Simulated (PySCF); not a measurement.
# Löwdin shares of the frontier orbitals

C₃H₁₁ClSi₃.
Z-matrix (Å and degrees, GFN2-xTB geometry), rows numbered from 1:
```
Cl
C   1  1.7854
Si  2  1.9235  1  108.92
Si  3  2.3325  2  111.89  1   -49.64
C   4  1.9175  3   97.57  2   108.08
C   5  1.5327  4  113.25  3    38.20
Si  6  1.9176  5  113.24  4   -56.46
H   2  1.0872  1  106.61  3   122.39
H   2  1.0873  1  106.60  3  -122.11
H   3  1.4780  2  101.81  1  -176.60
H   4  1.4706  3  113.64  2  -137.64
H   4  1.4665  3  120.73  2    -9.43
H   5  1.0926  4  108.95  3   -82.81
H   5  1.0921  4  110.33  3   161.16
H   6  1.0937  5  108.89  4    64.76
H   6  1.0920  5  109.19  4  -179.92
H   7  1.4684  3  117.03  2   -13.59
H   7  1.4689  3  118.40  2   115.48
```

Computed with PySCF 2.14.0, density-fitted response routines, TDDFT B3LYP/def2-SVPD, vertical, gas phase, core orbitals frozen in the response.

Kohn–Sham orbitals with the atoms that hold most of them (Löwdin shares over 4%, at most four atoms; ? is withheld):

```tsv
orbital	ε (eV)	atoms
HOMO-3	-8.32	C5 18%, C6 16%, Si3 15%, Si4 11%
HOMO-2	-8.29	Cl1 52%, C2 9%, C5 7%, Si4 6%
HOMO-1	-7.80	Cl1 53%, C2 21%, Si3 12%
HOMO	-7.33	?
LUMO	-1.00	?
LUMO+1	-0.53	Si3 21%, Si7 18%, Si4 16%, H18 7%
LUMO+2	0.21	Cl1 44%, C2 22%, Si3 10%
```

Q: Which atoms hold the LUMO, and with what shares?

A: Si3 (bonded to C, 2 Si and H) 26%; Si4 (bonded to C, Si and 2 H) 16%; Si7 (bonded to C, Si and 2 H) 15%; H10 (bonded to Si) 6%. By element: silicon 56%, hydrogen 6% or more.

Q: Which atoms hold the HOMO, and with what shares?

A: Si3 (bonded to C, 2 Si and H) 26%; Si7 (bonded to C, Si and 2 H) 18%; Si4 (bonded to C, Si and 2 H) 18%; C6 (bonded to C, Si and 2 H) 8%. By element: silicon 62%, carbon 8% or more.

Q: The HOMO–LUMO gap is 6.32 eV. Where does the response calculation put the lowest singlet, and from which orbitals?

A: S1 is at 5.37 eV (f = 0.013), 0.96 eV below the gap, made of HOMO→LUMO (90%), HOMO→LUMO+1 (9%). 

Q: Give energy, strength and leading configuration of S1, S2, S3 and S5, and follow the Löwdin shares of the leading atoms from the occupied to the empty orbital.

A: 
- S1 (5.37 eV, f 0.013), HOMO→LUMO (90%): Si3 26% → 26%, Si7 18% → 15%, Si4 18% → 16%
- S2 (5.96 eV, f 0.015), HOMO-1→LUMO (97%): Cl1 53% → at most 7%, C2 21% → at most 7%, Si3 12% → 26%, Si4 at most 4% → 16%
- S3 (6.04 eV, f 0.109), HOMO→LUMO+1 (88%): Si3 26% → 21%, Si7 18% → 18%
- S5 (6.41 eV, f 0.0062), HOMO-2→LUMO (73%): Cl1 52% → at most 7%, C2 9% → at most 7%, Si3 at most 6% → 26%, Si4 6% → 16%

Löwdin shares depend on the basis, the more so with diffuse functions.

Time: 1.7 min; peak memory 0.93 GiB. Hardware: Arm Neoverse N1, one thread, shared host with 64 logical CPUs at a one-minute load of 56.

One conformer stands for the species.
